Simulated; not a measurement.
Consider the ligand exchange at the Si–C bond: `FC1([SiH3])N[SiH2]1` + `C[NH][AlH][OH]` → `C[NH][AlH][O][SiH3]` + `FC1N[SiH2]1`.

Isolated molecules relaxed with PBE0-D4/def2-TZVP; ΔE leaves out vibrations. CCSD(T)/CBS is the MP2 limit (def2-TZVPP, def2-QZVPP) plus CCSD(T) − MP2 in def2-TZVPP, frozen cores. DFT in def2-TZVPP. Each species was taken in one conformer, which may not be the lowest.

`FC1([SiH3])N[SiH2]1`:

Z-matrix (Å, degrees):
```
C
Si 1 1.880
N 1 1.431 2 120.7
F 1 1.398 2 110.4 3 -135.0
Si 1 1.863 2 123.4 3 72.9
H 2 1.487 1 107.3 3 -54.3
H 2 1.483 1 110.7 3 -174.2
H 2 1.489 1 110.4 3 64.2
H 3 1.007 1 124.3 2 -29.7
H 5 1.477 1 122.7 2 152.9
H 5 1.482 1 120.2 2 -4.0
```

`C[NH][AlH][OH]`:

Cartesian coordinates in Å:
```
C 0.064 0.826 1.158
N -0.547 0.592 -0.131
Al -0.256 -0.698 -1.305
O 0.883 -1.923 -1.023
H -0.665 0.809 1.978
H 0.800 0.046 1.372
H 0.593 1.785 1.205
H -1.236 1.296 -0.354
H -1.066 -0.727 -2.652
H 1.431 -2.007 -0.247
```

`C[NH][AlH][O][SiH3]`:

Z-matrix (Å, degrees):
```
C
N 1 1.448
H 1 1.096 2 112.3
H 1 1.092 2 109.9 3 -119.2
H 1 1.096 2 112.3 3 121.6
Al 2 1.762 1 128.8 3 119.1
H 2 1.009 1 112.2 3 -60.8
O 6 1.686 2 118.6 1 0.0
H 6 1.573 2 120.7 1 -180.0
Si 8 1.619 6 169.2 2 -0.7
H 10 1.488 8 110.3 6 -117.8
H 10 1.490 8 110.7 6 2.1
H 10 1.488 8 110.3 6 122.0
```

`FC1N[SiH2]1`:

```xyz
8

F    -1.138   -1.279   -1.140
C    -0.033   -0.594   -0.677
N    -0.228    0.803   -0.496
Si    0.092    0.111    1.029
H     0.832   -0.927   -1.251
H     0.073    1.512   -1.143
H     1.419    0.281    1.670
H    -1.016    0.092    2.008
```

```csv
level,ΔE (kJ/mol)
PBE-D4,-103.4
r2SCAN-D4,-118.2
ωB97X-V,-121.3
PBE,-105.8
SCS-MP2/def2-TZVPP,-129.1
CCSD(T)/def2-TZVPP,-122.8
MP2/CBS(def2),-120.8
CCSD/CBS(def2),-125.5
```

(1) What does CCSD(T)/CBS give? (Estimate.)

Largest T1 diagnostic among the species: 0.014.

Answers

(1) Computed: -120.1 kJ/mol. The listed levels differ from it by 16.7, 1.9, -1.2, 14.3, -9.0, -2.7, -0.7, -5.4 kJ/mol.

From PBE to PBE0 (25 % exact exchange), in def2-TZVPP and without D4, ΔE moves by −10.0 kJ/mol. In def2-TZVPP, CCSD(T) changes the Hartree–Fock value by +30.7 kJ/mol (the triples alone add +5.4 kJ/mol) and MP2 changes it by +30.0 kJ/mol.

CCSD(T)/CBS has its own doubt, a few kJ/mol and more with outer-core shells, so smaller differences from it don't rank the levels.

Wall times of runs on species here (8 to 13 atoms): PBE-D4/def2-TZVPP single point (4 runs), 2.5 to 3.5 s each on 2 to 4 threads; PBE0-D4/def2-TZVPP single point (4 runs), 2.9 to 4.2 s each on 2 to 4 threads; wB97X-V/def2-TZVPP single point (4 runs), 8 to 11 s each on 2 to 4 threads; MP2/def2-QZVPP single point (4 runs), 16 to 32 s each on 2 to 4 threads; PBE0-D4/def2-TZVP vibrational analysis (2 runs), 98 s to 2.1 min each on 2 threads; CCSD(T)/def2-TZVPP single point (4 runs), 60 s to 4.2 min each on 2 to 4 threads. They ran on Arm Neoverse V1 or Arm Neoverse V2. The hosts were shared with other jobs. The program was a development build.
